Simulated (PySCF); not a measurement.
Fill in the blanks.

Species: C8H8OS.
SMILES: `O=[S@@]1CCc2ccccc21`

| property | level | value |
| --- | --- | --- |
| point group | PBE0-D3(BJ)/def2-SVP | C1 |
| rotational constants A, B, C | PBE0-D3(BJ)/def2-SVP | 2.313, 1.002, 0.776 GHz |
| dipole moment | CAM-B3LYP/def2-SVPD | 4.57 D |
| HOMO energy | CAM-B3LYP/def2-SVPD | ? |
| LUMO energy | CAM-B3LYP/def2-SVPD | ? |
| lowest singlet excitation | TDDFT CAM-B3LYP/def2-SVPD | 4.88 eV (254 nm, f = 0.001) |
| strongest line among the 10 lowest singlet transitions | TDDFT CAM-B3LYP/def2-SVPD | S9 at 6.79 eV (183 nm, f = 0.556) |
| lowest triplet excitation (Tamm–Dancoff) | TDA CAM-B3LYP/def2-SVPD | ? |
| static isotropic polarisability | CAM-B3LYP/def2-SVPD | 112.0 au |
| vertical ionisation energy | ΔSCF CAM-B3LYP/def2-SVPD | ? |
| electronic spatial extent ⟨r²⟩ about the centre of nuclear charge | CAM-B3LYP/def2-SVPD | 1512 bohr² |
| 13C chemical shifts (computed TMS as zero) by class | GIAO PBE0/pcSseg-1 | 155.4 (1 C), 150.0 (1 C), 137.1 (1 C), 133.3 (1 C), 132.6 (1 C), 130.7 (1 C), 57.6 (1 C), 34.5 (1 C) ppm |
| 1H chemical shifts (computed TMS as zero) by class | GIAO PBE0/pcSseg-1 | 7.93 (1 H), 7.62 (1 H), 7.58 (1 H), 7.52 (1 H), 4.18 (1 H), 3.07 (1 H), 2.84 (1 H), 2.47 (1 H) ppm |
| isotropic shieldings of nuclei other than C and H, by class | GIAO PBE0/pcSseg-1 | ? |

Gas-phase values; electronic properties from PySCF, density fitting. The structure is a single PBE0-D3(BJ)/def2-SVP conformer in the gas phase; no vibrational or solvent corrections.

The isotropic shieldings of nuclei other than C and H, by class?

235 (1 O), 141 (1 S) ppm.

The LUMO energy?

-0.03 eV.

Give the lowest triplet excitation (Tamm–Dancoff).

3.99 eV.

Give the vertical ionisation energy.

8.68 eV.

The HOMO energy?

-8.11 eV.

The polarisability is 16.59 Å³ as a volume (1 au = 0.148185 Å³), or 1.40 au for each of the 80 electrons. No computed singlet falls in the visible range (750 to 380 nm, 1.65 to 3.26 eV); S1 lies 1.62 eV above its blue end. The vertical singlet–triplet gap S1 − T1 is 0.89 eV (TDDFT singlet less Tamm–Dancoff triplet; S1: HOMO→LUMO, weight 0.89; T1: HOMO−1→LUMO+1, weight 0.26, beside HOMO−1→LUMO, weight 0.23). In wavenumbers S1 is 39400 cm⁻¹ (1 eV = 8065.54 cm⁻¹). A dipole of 4.57 D is allowed in C1, and pure rotational transitions are dipole-allowed.

For the NMR shielding job (PBE0/pcSseg-1), on one thread, Arm Neoverse V1, on a shared host, this took 44 s of wall time.
